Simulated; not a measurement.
Ionisation of neutral radon, [Rn], to [Hg] 6p5 as the strength of local exchange is varied. Method: Dirac Kohn-Sham, Slater X-alpha exchange (alpha = 2/3 is LDA exchange), no correlation, spin-unpolarised, spherical densities, point nucleus; computed with a radial shooting solver on a logarithmic mesh with Libxc functionals.

| alpha | E(Rn) (hartree) | exchange (hartree) | IE (eV) | -e of the level emptied (eV) | <r> of it (bohr) |
|---|---|---|---|---|---|
| 0.667 | -23600.1501 | -403.0263 | 9.676 | 5.817 (6p3/2) | 2.631 |
| 0.828 | -23697.6362 | -502.4049 | 11.345 | 7.325 (6p3/2) | 2.527 |
| 0.95 | -23771.7790 | -578.2516 | 12.686 | 8.553 (6p3/2) | 2.457 |
| 1.023 | -23816.2549 | -623.8582 | 13.519 | 9.322 (6p3/2) | 2.417 |
| 1.045 | -23829.6750 | -637.6354 | 13.774 | 9.559 (6p3/2) | 2.406 |

NIST Atomic Spectra Database: 10.749 eV (measured). The Delta-SCF value meets it near alpha = 0.77. Spin polarisation and multiplet splitting are left out, so open shells lie too high by an amount that depends on their filling.

Beside tabulated values, note that spin-unpolarised runs miss the spin-polarisation part of the exchange energy of open shells.

Timing: 10 timed runs behind this needed 0.18 to 0.2 s of wall time each (median 0.19 s), on one thread (processor not recorded).
